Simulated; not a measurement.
Start from `C=N[SiH](N)Cl` and change one atom or group to get `CS[SiH](N)Cl`.

PBE0-D4/def2-TZVP geometries, multiplicity 1. Each molecule was computed in one conformer, which needn't be the lowest.

```json
{"property": "LUMO energy (B3LYP/def2-TZVPP) / eV", "`C=N[SiH](N)Cl`": "-1.32"}
{"property": "HOMO–LUMO gap (B3LYP/def2-TZVPP) / eV", "`C=N[SiH](N)Cl`": "5.76"}
{"property": "size of the dipole moment (ωB97M-V/def2-TZVPP) / D", "`C=N[SiH](N)Cl`": "1.69"}
{"property": "HOMO energy (PBE/def2-TZVPP) / eV", "`C=N[SiH](N)Cl`": "-5.90"}
{"property": "LUMO energy (PBE/def2-TZVPP) / eV", "`C=N[SiH](N)Cl`": "-2.18"}
{"property": "HOMO energy (ωB97M-V/def2-TZVPP) / eV", "`C=N[SiH](N)Cl`": "-9.62"}
```

Problem. What does the change do to each property? (An estimate is asked.)

Solution. The calculation gave: 
| property | `CS[SiH](N)Cl` | shift |
| --- | --- | --- |
| LUMO energy (B3LYP/def2-TZVPP) / eV | -0.01 | 1.31 |
| HOMO–LUMO gap (B3LYP/def2-TZVPP) / eV | 6.88 | 1.12 |
| size of the dipole moment (ωB97M-V/def2-TZVPP) / D | 2.46 | 0.77 |
| HOMO energy (PBE/def2-TZVPP) / eV | -5.93 | -0.03 |
| LUMO energy (PBE/def2-TZVPP) / eV | -0.70 | 1.48 |
| HOMO energy (ωB97M-V/def2-TZVPP) / eV | -9.33 | 0.29 |

With PBE0 the HOMO rises by 0.16 eV and the LUMO rises by 1.31 eV, so the gap widens by about 1.15 eV. PBE moves the HOMO by -0.03 eV and ωB97M-V by 0.29 eV. The zero-point energy changes by 22.9 kJ/mol with +3 modes. Dipoles are sizes alone; their direction can turn.

B3LYP here is the variant with VWN-RPA as its local correlation; programs differ in this.

Positive LUMOs are unbound, so they and the gaps depend on the basis.

Wall times of runs on species here (10 to 11 atoms): PBE0-D4/def2-TZVPP single point (2 runs), 2.9 to 3.3 s each; B97M-V/def2-TZVPP single point (2 runs), 8 to 9 s each; wB97M-V/def2-TZVPP single point (2 runs), 11 to 12 s each; PBE0-D4/def2-TZVP relaxation (2 runs), 42 to 68 s each; PBE0-D4/def2-TZVP vibrational analysis (2 runs), 2.2 to 2.6 min each. They ran on 4 threads of Arm Neoverse V2. The hosts were shared with other jobs. The program was a development build.
